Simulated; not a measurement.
Results of a calculation; reference values are marked as such.
Problem. The californium ion Cf+, configuration [Hg] 5f10 6p5 7s1 6d1 (not the ground configuration). Level of theory: Dirac Kohn-Sham, Wu-Cohen GGA, spin-unpolarised, spherical densities, finite nucleus; open shells are shared between the two j in proportion to 2j + 1; Fermi nuclear charge, rms radius 5.84 fm (estimated from 0.836 A^(1/3) + 0.57 fm) (a radial shooting solver on a logarithmic mesh with Libxc functionals). Some entries of the table are withheld. Estimate them.

orbital     occ.  eigenvalue (hartree)  <1/r> (bohr^-1)
1s1/2          2             -4965.084            137.7
2s1/2          2             -950.5635            35.36
2p1/2          2                   (1)              (2)
2p3/2          4                   (3)              (4)
3s1/2          2             -244.9507              (5)
3p1/2          2             -230.7008            12.70
3p3/2          4             -185.3764            9.808
3d3/2          4             -162.7693            9.713
3d5/2          6             -153.9256            9.171
4s1/2          2             -64.86698            5.481
4p1/2          2                   (6)            5.377
4p3/2          4                   (7)            4.387
4d3/2          4             -35.55581            4.213
4d5/2          6             -33.36786            4.022
4f5/2          6             -19.52166            3.778
4f7/2          8             -18.92208            3.706
5s1/2          2             -15.02445            2.478
5p1/2          2             -12.32242            2.368
5p3/2          4              -9.22193            1.990
5d3/2          4              -5.25304            1.770
5d5/2          6              -4.79240            1.694
6s1/2          2              -2.39691            1.034
6p1/2    1.66667              -1.59599           0.9174
6p3/2    3.33333              -1.10853           0.7533
5f5/2    4.28571              -0.52478              (8)
5f7/2    5.71429              -0.46393              (9)
7s1/2          1              -0.37413           0.3656
6d3/2        0.4              -0.30063           0.4738
6d5/2        0.6              -0.27405           0.4440
7p1/2          0              -0.23573           0.2933
7p3/2          0              -0.19049           0.2501

Solution. 
(1) 2p1/2 eigenvalue (hartree): -920.0615
(2) 2p1/2 <1/r> (bohr^-1): 35.41
(3) 2p3/2 eigenvalue (hartree): -726.5337
(4) 2p3/2 <1/r> (bohr^-1): 24.53
(5) 3s1/2 <1/r> (bohr^-1): 12.77
(6) 4p1/2 eigenvalue (hartree): -58.25405
(7) 4p3/2 eigenvalue (hartree): -46.06425
(8) 5f5/2 <1/r> (bohr^-1): 1.167
(9) 5f7/2 <1/r> (bohr^-1): 1.130

Time and hardware: the run behind this needed 0.27 s of wall time on one thread (processor not recorded).
